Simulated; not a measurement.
[Ni(dmso-O)(H2O)5]2+ (C₂H₁₆NiO₆S²⁺). The state is a triplet with charge 2. Geometry PBE-D4/def2-SVP.

```xyz
26

Ni   -1.030   -0.685    0.108
O     0.851   -0.124   -0.315
S     1.254    1.409   -0.446
C     2.622    1.380   -1.628
C     2.139    1.788    1.087
H     3.044    2.404   -1.689
H     3.383    0.651   -1.290
H     2.200    1.094   -2.610
H     2.960    1.059    1.234
H     1.387    1.729    1.896
H     2.533    2.823    1.018
O    -2.903   -1.560    0.419
H    -3.673   -1.038    0.116
H    -3.221   -2.097    1.172
O    -1.017    0.442    1.870
H    -0.645   -0.120    2.583
H    -1.813    0.859    2.258
O    -1.035   -1.700   -1.704
H    -1.578   -2.505   -1.826
H    -0.174   -1.875   -2.133
O     0.046   -2.036    1.285
H     0.975   -1.852    1.022
H    -0.039   -3.009    1.347
O    -2.118    0.729   -0.962
H    -2.115    0.531   -1.922
H    -2.033    1.701   -0.888
```

B3LYP takes the VWN-RPA correlation.

(1) Estimate the α-spin orbital energies around the gap (eV) with PBE-D4/def2-TZVP, BLYP-D4/def2-TZVP, r2SCAN-D4/def2-TZVP, B3LYP-D4/def2-TZVP, PBE0-D4/def2-SVP.

Answers

(1) 
```json
{"orbital": "HOMO−9", "PBE-D4/def2-TZVP": "-16.13", "BLYP-D4/def2-TZVP": "-16.03", "r2SCAN-D4/def2-TZVP": "-16.63", "B3LYP-D4/def2-TZVP": "-17.68", "PBE0-D4/def2-SVP": "-17.92"}
{"orbital": "HOMO−8", "PBE-D4/def2-TZVP": "-15.90", "BLYP-D4/def2-TZVP": "-15.81", "r2SCAN-D4/def2-TZVP": "-16.41", "B3LYP-D4/def2-TZVP": "-17.63", "PBE0-D4/def2-SVP": "-17.76"}
{"orbital": "HOMO−7", "PBE-D4/def2-TZVP": "-15.58", "BLYP-D4/def2-TZVP": "-15.50", "r2SCAN-D4/def2-TZVP": "-16.05", "B3LYP-D4/def2-TZVP": "-17.28", "PBE0-D4/def2-SVP": "-17.46"}
{"orbital": "HOMO−6", "PBE-D4/def2-TZVP": "-14.95", "BLYP-D4/def2-TZVP": "-14.84", "r2SCAN-D4/def2-TZVP": "-15.49", "B3LYP-D4/def2-TZVP": "-17.11", "PBE0-D4/def2-SVP": "-17.23"}
{"orbital": "HOMO−5", "PBE-D4/def2-TZVP": "-14.57", "BLYP-D4/def2-TZVP": "-14.48", "r2SCAN-D4/def2-TZVP": "-15.28", "B3LYP-D4/def2-TZVP": "-17.06", "PBE0-D4/def2-SVP": "-17.20"}
{"orbital": "HOMO−4", "PBE-D4/def2-TZVP": "-14.47", "BLYP-D4/def2-TZVP": "-14.40", "r2SCAN-D4/def2-TZVP": "-15.21", "B3LYP-D4/def2-TZVP": "-17.04", "PBE0-D4/def2-SVP": "-17.18"}
{"orbital": "HOMO−3", "PBE-D4/def2-TZVP": "-14.27", "BLYP-D4/def2-TZVP": "-14.17", "r2SCAN-D4/def2-TZVP": "-14.92", "B3LYP-D4/def2-TZVP": "-16.25", "PBE0-D4/def2-SVP": "-16.47"}
{"orbital": "HOMO−2", "PBE-D4/def2-TZVP": "-13.98", "BLYP-D4/def2-TZVP": "-13.84", "r2SCAN-D4/def2-TZVP": "-14.78", "B3LYP-D4/def2-TZVP": "-16.21", "PBE0-D4/def2-SVP": "-16.39"}
{"orbital": "HOMO−1", "PBE-D4/def2-TZVP": "-13.89", "BLYP-D4/def2-TZVP": "-13.79", "r2SCAN-D4/def2-TZVP": "-14.37", "B3LYP-D4/def2-TZVP": "-15.46", "PBE0-D4/def2-SVP": "-15.56"}
{"orbital": "HOMO", "PBE-D4/def2-TZVP": "-13.23", "BLYP-D4/def2-TZVP": "-13.11", "r2SCAN-D4/def2-TZVP": "-13.62", "B3LYP-D4/def2-TZVP": "-14.58", "PBE0-D4/def2-SVP": "-14.70"}
{"orbital": "LUMO", "PBE-D4/def2-TZVP": "-8.57", "BLYP-D4/def2-TZVP": "-8.54", "r2SCAN-D4/def2-TZVP": "-8.12", "B3LYP-D4/def2-TZVP": "-7.95", "PBE0-D4/def2-SVP": "-7.31"}
{"orbital": "LUMO+1", "PBE-D4/def2-TZVP": "-7.86", "BLYP-D4/def2-TZVP": "-7.79", "r2SCAN-D4/def2-TZVP": "-7.36", "B3LYP-D4/def2-TZVP": "-7.04", "PBE0-D4/def2-SVP": "-6.36"}
{"orbital": "LUMO+2", "PBE-D4/def2-TZVP": "-7.34", "BLYP-D4/def2-TZVP": "-7.30", "r2SCAN-D4/def2-TZVP": "-6.97", "B3LYP-D4/def2-TZVP": "-6.67", "PBE0-D4/def2-SVP": "-5.84"}
{"orbital": "LUMO+3", "PBE-D4/def2-TZVP": "-7.21", "BLYP-D4/def2-TZVP": "-7.26", "r2SCAN-D4/def2-TZVP": "-6.46", "B3LYP-D4/def2-TZVP": "-6.66", "PBE0-D4/def2-SVP": "-5.70"}
{"orbital": "LUMO+4", "PBE-D4/def2-TZVP": "-7.09", "BLYP-D4/def2-TZVP": "-7.08", "r2SCAN-D4/def2-TZVP": "-6.38", "B3LYP-D4/def2-TZVP": "-6.38", "PBE0-D4/def2-SVP": "-5.63"}
{"orbital": "LUMO+5", "PBE-D4/def2-TZVP": "-6.69", "BLYP-D4/def2-TZVP": "-6.76", "r2SCAN-D4/def2-TZVP": "-5.90", "B3LYP-D4/def2-TZVP": "-6.15", "PBE0-D4/def2-SVP": "-5.19"}
{"orbital": "β HOMO", "PBE-D4/def2-TZVP": "-13.27", "BLYP-D4/def2-TZVP": "-13.21", "r2SCAN-D4/def2-TZVP": "-13.77", "B3LYP-D4/def2-TZVP": "-14.71", "PBE0-D4/def2-SVP": "-14.84"}
{"orbital": "β LUMO", "PBE-D4/def2-TZVP": "-11.41", "BLYP-D4/def2-TZVP": "-11.32", "r2SCAN-D4/def2-TZVP": "-10.58", "B3LYP-D4/def2-TZVP": "-9.67", "PBE0-D4/def2-SVP": "-8.61"}
```

Wall-clock times with 26 atoms in the input: PBE-D4/def2-TZVP single point, 18 s; BLYP-D4/def2-TZVP single point, 24 s; PBE0-D4/def2-SVP single point, 25 s; r2SCAN-D4/def2-TZVP single point, 47 s; B3LYP-D4/def2-TZVP single point, 97 s. They ran on 4 threads of Arm Neoverse V1. Launch command: `dft run in.yaml --threads 4 --pin off --events-out ev --progress --plain --max-ram 9574MiB`. The times give a sense of scale, and aren't a controlled comparison. The hosts were shared, and the program was a development build.
